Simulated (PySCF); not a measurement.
# MP2, SCS-MP2 and SOS-MP2 from spin components

System: trichloroethylene (C2HCl3), singlet, geometry from GFN2-xTB. Level: MP2/STO-3G in PySCF. Sums are taken with unrounded values, so a last digit can differ.

PySCF was given this input:
```python
from pyscf import gto, scf, mp

mol = gto.Mole()
mol.atom = '''
    Cl    2.164304    0.650631   -0.024884
    C     0.968681   -0.568927   -0.034553
    C    -0.332364   -0.292371   -0.001418
    Cl   -0.967282    1.297247    0.054353
    Cl   -1.500229   -1.550861   -0.012694
    H     1.336608   -1.581513   -0.069361
'''
mol.basis = 'sto-3g'
mol.charge = 0
mol.spin = 0
mol.verbose = 4
mol.build()

mf = scf.RHF(mol)
mf.kernel()

pt = mp.MP2(mf)
pt.kernel()
print('E(MP2) = %.10f' % pt.e_tot)
```

It gave an SCF energy of -1439.061099 Eh, a same-spin correlation energy of -0.026463 Eh and an opposite-spin one of -0.122402 Eh.

Q: Work out the MP2, SCS-MP2 (6/5 and 1/3) and SOS-MP2 (1.3 and 0) correlation and total energies.

A: MP2: -0.122402 + (-0.026463) = -0.148865 Eh, total -1439.209965 Eh, as the program printed. SCS-MP2: 1.2 × (-0.122402) + (-0.026463)/3 = -0.155704 Eh, total -1439.216803 Eh. SOS-MP2: 1.3 × (-0.122402) = -0.159123 Eh, total -1439.220222 Eh. Opposite spins carry 82 % of the MP2 correlation; same-spin pairs are already kept apart by exchange.
